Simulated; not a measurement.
C2H3BClFS can be A, `F/C=C(\Cl)BS`, or B, `FC1(Cl)CB1S`.

Calculated with an electronic-structure code (gas phase, PBE0-D4/def2-TZVP geometries, no zero-point term in ΔE). CBS: MP2 limit from def2 TZ/QZ plus the TZ coupled-cluster correction, frozen cores. DFT in def2-TZVPP. B3LYP here is the variant with VWN-RPA as its local correlation; programs differ in this. One conformer a species, not always the lowest.

**Question.** Which is lower in electronic energy at CCSD(T)/CBS, and by how much? (An estimate is asked.)

**Answer.** The program gave: A, by 90.8 kJ/mol.

**Question.** Give E(B) − E(A) in kJ/mol with CCSD(T)/def2-TZVPP, B3LYP-D4, PBE-D4, ωB97M-V, HF/def2-TZVPP, MP2/def2-TZVPP, CCSD/def2-TZVPP. (Estimate.)

**Answer.** Computed: CCSD(T)/def2-TZVPP 92.7, B3LYP-D4 93.9, PBE-D4 78.4, ωB97M-V 80.9, HF/def2-TZVPP 104.3, MP2/def2-TZVPP 89.4, CCSD/def2-TZVPP 90.5. None reverses the order clearly.

Largest T1 diagnostic: 0.014.

In def2-TZVPP, CCSD(T) changes the Hartree–Fock value by −11.6 kJ/mol (the triples alone add +2.2 kJ/mol) and MP2 changes it by −14.9 kJ/mol.

Wall times of runs on species here (9 atoms): PBE-D4/def2-TZVPP single point (2 runs), 2.6 to 2.7 s each; CCSD(T)/def2-TZVPP single point (2 runs), 3 to 3.1 min each. They ran on 4 threads of Arm Neoverse V1. The hosts were shared with other jobs. The program was a development build.
